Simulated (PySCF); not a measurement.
TiCpH3, C5H8Ti (singlet state).
Z-matrix (Å and degrees, PBE0-D3(BJ)/def2-SVP geometry), rows numbered from 1:
```
Ti
C   1  2.3231
C   2  1.4161  1   72.80
C   3  1.4154  1   71.79  2   116.19
C   4  1.4167  1   72.36  3   116.27
C   5  1.4150  1   72.60  4   116.22
H   2  1.0899  1  118.40  3   122.00
H   3  1.0877  1  121.05  2  -121.69
H   4  1.0894  1  118.86  3  -122.36
H   5  1.0887  1  119.50  4  -121.48
H   6  1.0880  1  120.60  2   121.55
H   1  1.7053  2  138.47  3    65.62
H   1  1.7032  2   91.89  3   -60.98
H   1  1.7034  2   88.05  3  -174.50
```

Computed with TDDFT wB97X-D/def2-SVPD, vertical, gas phase, core orbitals frozen in the response in PySCF 2.14.0, density-fitted response routines.

Task: What does the calculation give for the low-lying excited states?

Result: 

| state | E (eV) | λ (nm) | ν̃ (cm⁻¹) | f | \|μ\| (D) | main configurations (H = HOMO, L = LUMO) |
| --- | --- | --- | --- | --- | --- | --- |
| S1 | 3.45 | 359.0 | 27860 | 0.0001 | 0.09 | H→L/L+1 (≥27%), H-2→L/L+1 (≥26%), H-3→L/L+1 (≥23%) |
| S2 | 3.62 | 342.1 | 29230 | 0.0071 | 0.72 | H→L/L+1 (≥25%), H-2→L/L+1 (≥18%), H-3→L/L+1 (≥16%) |
| S3 | 3.63 | 341.4 | 29290 | 0.0066 | 0.69 | H-2→L/L+1 (≥27%), H→L/L+1 (≥20%), H-1→L/L+1 (≥15%) |
| S4 | 3.92 | 316.1 | 31630 | 0.0027 | 0.42 | H→L+2 (47%), H-3→L+2 (30%) |
| S5 | 3.98 | 311.4 | 32110 | 0.0040 | 0.51 | H-2→L+2 (43%), H-1→L+2 (30%), H-3→L/L+1 (≥8%) |
| S6 | 4.03 | 307.4 | 32530 | 0.037 | 1.55 | H-1→L/L+1 (≥27%), H-2→L/L+1 (≥26%), H→L/L+1 (≥26%) |
| S7 | 4.43 | 280.2 | 35690 | 0.026 | 1.25 | H-4→L/L+1 (≥83%) |
| S8 | 4.43 | 279.8 | 35740 | 0.029 | 1.32 | H-4→L/L+1 (≥77%) |
| S9 | 4.50 | 275.5 | 36300 | 0.0002 | 0.10 | H-3→L/L+1 (≥28%), H-1→L/L+1 (≥26%), H→L/L+1 (≥20%) |
| S10 | 4.57 | 271.5 | 36830 | 0.044 | 1.59 | H-4→L+2 (62%), H-3→L/L+1 (≥11%), H-2→L/L+1 (≥8%) |
| S11 | 4.68 | 264.8 | 37760 | 0.0017 | 0.31 | H-1→L/L+1 (≥27%), H-3→L/L+1 (≥22%), H→L/L+1 (≥17%) |
| S12 | 4.68 | 264.6 | 37790 | 0.0035 | 0.44 | H-1→L/L+1 (≥32%), H-3→L/L+1 (≥24%), H→L/L+1 (≥17%) |
| S13 | 4.71 | 263.2 | 38000 | 0.018 | 1.00 | H-3→L/L+1 (≥20%), H-4→L+2 (20%), H-1→L/L+1 (≥12%) |
| S14 | 4.84 | 255.9 | 39080 | 0.0025 | 0.37 | H-1→L+2 (53%), H-2→L+2 (32%) |

Triplets, Tamm–Dancoff:

| state | E (eV) | λ (nm) | main configurations (H = HOMO, L = LUMO) |
| --- | --- | --- | --- |
| T1 | 3.17 | 390.6 | H→L/L+1 (≥34%), H-3→L/L+1 (≥31%), H-2→L/L+1 (≥17%) |
| T2 | 3.21 | 386.6 | H→L/L+1 (≥26%), H-3→L/L+1 (≥20%), H-2→L/L+1 (≥17%) |
| T3 | 3.22 | 385.4 | H-2→L/L+1 (≥37%), H-1→L/L+1 (≥19%), H→L/L+1 (≥11%) |

The lowest singlet lies at 3.45 eV (359 nm, ultraviolet) and is dark (f under 0.0005); its leading configuration is HOMO→LUMO/LUMO+1 (≥27%). The most intense listed level is S7/S8 at 4.43 eV (280 nm, f = 0.055 summed), 0.97 eV above S1. S2/S3, S7/S8 and S11/S12 lie within about 0.01 eV of each other in each set. Löwdin shares by element: HOMO carbon 45% or more, titanium 31% (atoms not listed hold the other 24%); LUMO (one of a set within 0.03 eV) titanium 73%, hydrogen 10% or more, carbon 5% or more. The listed states span 1.39 eV, and the widest gap between neighbours is 0.39 eV (S6 to S7). Weighted by f, the mean energy of these states is 4.35 eV. The oscillator strengths of these states sum to 0.182; summed over the whole spectrum of an exact calculation they would give the number of electrons, 60 (Thomas–Reiche–Kuhn). No computed singlet lies in the visible range (380 to 750 nm); the lowest, at 359 nm, stands 0.19 eV above its violet end (3.26 eV); a Tamm–Dancoff triplet lies at 391 nm, without intensity as long as spin–orbit coupling is left out. Orbitals of the list HOMO-3 to LUMO+2 that lie within 0.01 eV of each other are written together with a slash and their weights summed (≥ marks a lower bound); for degenerate orbitals outside that list single weights are arbitrary. Only the lowest 15 singlets were computed, as vertical energies without vibronic structure. The highest level found (4.89 eV, f 0.0016 so far) is left out, since the window may have cut off a degenerate partner.

Cost: the TDDFT wB97X-D/def2-SVPD run behind this (14 atoms in its input) needed 97 s (wall time) on one thread of AMD EPYC, with a peak memory of 0.94 GiB. The host was shared with other jobs.
